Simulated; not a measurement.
Hg V, 76 electrons, occupied as [Kr] 4d10 4f14 5s2 5p5.75 5d8 6s0.25 (fractional occupations, a model configuration). Calculated with a radial shooting solver on a logarithmic mesh with Libxc functionals: Dirac Kohn-Sham, B86b exchange with PBE correlation, spin-unpolarised, spherical densities, finite nucleus; open shells are shared between the two j in proportion to 2j + 1; Fermi nuclear charge, rms radius 5.4648 fm.

Normalised radial functions P(r) = r R(r) (large component), r in bohr:

r,5d5/2,6p1/2
0.001328,0.0000,0.0054
0.001785,0.0000,0.0074
0.002419,0.0001,0.0104
0.003253,0.0002,0.0147
0.004408,0.0004,0.0210
0.005926,0.0009,0.0299
0.008032,0.0021,0.0428
0.0108,0.0048,0.0597
0.01464,0.0106,0.0815
0.01983,0.0226,0.1050
0.02667,0.0454,0.1223
0.03614,0.0872,0.1208
0.04859,0.1515,0.0834
0.06585,0.2376,-0.0021
0.08854,0.3117,-0.1102
0.12,0.3111,-0.1756
0.1613,0.1611,-0.1093
0.2186,-0.1457,0.0916
0.294,-0.4299,0.2481
0.3984,-0.4357,0.1495
0.5356,-0.0539,-0.1710
0.7259,0.5255,-0.3986
0.976,0.9160,-0.2355
1.323,0.9276,0.2536
1.778,0.6490,0.6776
2.41,0.3085,0.7442
3.24,0.0957,0.4787
4.392,0.0156,0.1696
5.904,0.0012,0.0307
8.002,0.0000,0.0021

5d5/2: eigenvalue -57.412 eV, 2 radial nodes at r = 0.192, 0.552 bohr, <r> = 1.35 bohr, 90 % of the charge inside 2.01 bohr. 6p1/2 (empty): eigenvalue -36.771 eV, 4 radial nodes at r = 0.0655, 0.193, 0.462, 1.14 bohr, <r> = 2.38 bohr, 90 % of the charge inside 3.39 bohr.

The calculation behind this took 0.2 s of wall time on one thread (processor not recorded).
